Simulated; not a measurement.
A set of 12 reactions (ligand exchange), with CCSD(T)/CBS values in kJ/mol:

```json
{"reaction": "`C=C[SiH2]O[SiH2]F` + HCl → `F[SiH2]O[SiH2]Cl` + `C=C`", "ΔE": "-101.5"}
{"reaction": "`[CH3][AlH][SiH2]Br` + `[NH2][AlH2]` → `[CH3][AlH][NH][AlH2]` + `[SiH3]Br`", "ΔE": "-89.6"}
{"reaction": "`B/C(C)=C(/B)Cl` + `CBNC` → `BN(C)BC` + `B/C(C)=C/Cl`", "ΔE": "-95.1"}
{"reaction": "`[CH3][GeH]([F])[SiH3]` + NH₃ → `[NH2][GeH]([F])[SiH3]` + CH₄", "ΔE": "-30.2"}
{"reaction": "`C=[C]([GeH3])Br` + `SS` → `S[S][GeH3]` + `C=CBr`", "ΔE": "-51.6"}
{"reaction": "`C=C(F)[SiH2][SeH]` + `OPO` → `OP(O)[SeH]` + `C=C(F)[SiH3]`", "ΔE": "36.6"}
{"reaction": "`C=C(F)[SiH2][SeH]` + `[OH][AlH2]` → `C=C(F)[SiH2][O][AlH2]` + H₂Se", "ΔE": "-71.1"}
{"reaction": "`C#C[SiH2]F` + NH₃ → `C#C[SiH2]N` + H–F", "ΔE": "81.5"}
{"reaction": "`CB(C)F` + NH₃ → `CB(C)N` + H–F", "ΔE": "19.0"}
{"reaction": "`[SiH3]C([SiH3])(Cl)Cl` + `C=NC=N` → `C=N/C=N/[SiH3]` + `[SiH3]C(Cl)Cl`", "ΔE": "-38.8"}
{"reaction": "`C[NH][In]([CH3])[Cl]` + H–F → `C[NH][In]([CH3])[F]` + HCl", "ΔE": "59.3"}
{"reaction": "`C[N](C)[Nb](=[NH])([OH])[F]` + CH₃OH → `C[O][Nb](=[NH])([OH])[F]` + `CNC`", "ΔE": "-37.2"}
```

Calculated with an electronic-structure code (gas phase, PBE0-D4/def2-TZVP geometries, no zero-point term in ΔE). CBS: MP2 limit from def2 TZ/QZ plus the TZ coupled-cluster correction, frozen cores. This one scheme is used for every species. Double bonds are as drawn, so ΔE can hold a change between cis and trans. Functionals use def2-TZVPP. B3LYP here is the variant with VWN-RPA as its local correlation; programs differ in this. Elements past krypton have def2 core potentials. For Br, Ge, In, Nb, Se outer-core shells are correlated without core-valence functions, which leaves a few kJ/mol of doubt a bond. Scalar relativity is left out up to krypton. Each species was taken in one conformer, which may not be the lowest. Close contacts that the SMILES don't draw, and that count in the energies: Br···Al 2.67 Å in `[CH3][AlH][SiH2]Br`; Cl···B 2.23 Å in `B/C(C)=C(/B)Cl`; Al···F 2.08 Å in `C=C(F)[SiH2][O][AlH2]`.

Q: Give the mean, mean absolute and largest difference (level minus CCSD(T)/CBS, kJ/mol) for: PBE-D4, r2SCAN-D4, B3LYP-D4, ωB97X-V, ωB97M-V, PBE, r2SCAN, HF/def2-TZVPP, SCS-MP2/def2-TZVPP, CCSD/def2-TZVPP, SCS-MP2/def2-QZVPP, HF/CBS(def2), MP2/CBS(def2), CCSD/CBS(def2). (Estimate.)

A: The calculation gave: 
```tsv
level	mean	mean absolute	largest
PBE-D4	3.3	9.5	25.3
r2SCAN-D4	-0.4	6.5	15.4
B3LYP-D4	-2.0	5.0	-11.0
ωB97X-V	-1.3	4.2	-12.1
ωB97M-V	-0.8	3.7	-9.4
PBE	2.6	10.2	24.1
r2SCAN	-0.6	7.1	15.3
HF/def2-TZVPP	-7.1	15.1	-26.9
SCS-MP2/def2-TZVPP	-2.0	3.8	-12.5
CCSD/def2-TZVPP	-0.8	3.4	-5.3
SCS-MP2/def2-QZVPP	-2.3	3.6	-12.4
HF/CBS(def2)	-7.7	15.6	-28.3
MP2/CBS(def2)	-0.5	3.6	-6.9
CCSD/CBS(def2)	-1.0	2.1	-4.1
```

The largest T1 diagnostic in the set is 0.020, for `C[O][Nb](=[NH])([OH])[F]` (customary mark 0.02).

CCSD(T)/CBS is a level of theory with its own doubt, and the functionals carry their triple-zeta basis error, so these figures describe this set and don't rank the functionals.

Wall times of runs on species here (2 to 15 atoms): PBE-D4/def2-TZVPP single point (42 runs), 0.2 to 18 s each on 2 to 4 threads, plus one NVIDIA H100 GPU for 3 of the runs; B3LYP-D4/def2-TZVPP single point (42 runs), 0.25 to 22 s each on 2 to 4 threads, plus one NVIDIA H100 GPU for 3 of the runs; B97M-V/def2-TZVPP single point (31 runs), 0.45 to 27 s each on 2 to 4 threads, plus one NVIDIA H100 GPU for 2 of the runs; wB97M-V/def2-TZVPP single point (42 runs), 0.55 to 40 s each on 2 to 4 threads, plus one NVIDIA H100 GPU for 3 of the runs; MP2/def2-QZVPP single point (29 runs), 6 to 55 s each on 2 to 4 threads, plus one NVIDIA H100 GPU for 4 of the runs; PBE0-D4/def2-TZVP vibrational analysis (29 runs), 1.2 s to 4.4 min each on 2 to 4 threads, plus one NVIDIA H100 GPU for 2 of the runs. They ran on various AMD EPYC, Arm Neoverse and Intel Xeon processors (where recorded). Some hosts and some GPUs were shared, and the program was a development build.
